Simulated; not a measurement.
Pulling on the Si1–Br3 bond in BrHSi (SMILES [SiH]Br) (multiplicity 1 held, fragments rigid). Energies count from the point at 2.267 Å.
Geometry at that point (charge 0, multiplicity 1):
```csv
atom,x (Å),y (Å),z (Å)
Si,-0.8967,-0.7610,1.0622
H,-1.8925,-1.2293,0.0078
Br,0.4128,0.3395,-0.4251
```

R- and RO- levels are restricted; in cc, def2 and unpolarised 6-31G sets they are followed outwards from rest. Unrestricted levels (U-) break spin symmetry where that is lower. Active spaces are followed from a long bond inwards. Levels need not reach the same state.

Frozen-core correlation. Filled d and f shells under p-block atoms count as core.

Codes used: the program. Each number belongs to the level named beside it.

| level | energy at R = 7.253 Å (kcal/mol) |
|---|---|
| R-HF/def2-SVP | 136.15 |
| R-SCS-MP2/def2-SVP | 98.98 |
| R-CCSD/def2-SVP | 98.44 |
| U-CCSD/def2-SVP | 79.83 |
| R-CCSD(T)/def2-SVP | -10.06 |
| R-CCSDT(Q)/def2-SVP | 75.91 |
| CASSCF(6,4)/def2-SVP | … |
| SC-NEVPT2 on CASSCF(6,4)/def2-SVP | … |
| FIC-MRCISD+Q on CASSCF(6,4)/def2-SVP | 80.95 |

At this distance coupled cluster on a closed-shell reference breaks down: R-CCSD ends too high and R-CCSD(T) has turned over and fallen below the starting point, which is a failure of the method and not the bond's true energy.

Problem. Some entries are withheld; supply them.

Solution. 
- CASSCF(6,4)/def2-SVP, energy at R = 7.253 Å (kcal/mol): 72.45
- SC-NEVPT2 on CASSCF(6,4)/def2-SVP, energy at R = 7.253 Å (kcal/mol): 84.03

Doubts at one or more of the structures used: a restricted determinant that unrestricted orbitals would lower (R-HF/def2-SVP, R-SCS-MP2/def2-SVP, R-CCSD/def2-SVP, R-CCSD(T)/def2-SVP, R-CCSDT(Q)/def2-SVP); other coupled-cluster roots lie near (R-CCSD/def2-SVP, R-CCSD(T)/def2-SVP, R-CCSDT(Q)/def2-SVP); T1 above 0.05 (R-CCSD/def2-SVP, U-CCSD/def2-SVP, R-CCSD(T)/def2-SVP, R-CCSDT(Q)/def2-SVP); a spin-contaminated determinant (U-CCSD/def2-SVP); active orbitals that take no part (CASSCF(6,4)/def2-SVP, SC-NEVPT2 on CASSCF(6,4)/def2-SVP, FIC-MRCISD+Q on CASSCF(6,4)/def2-SVP).
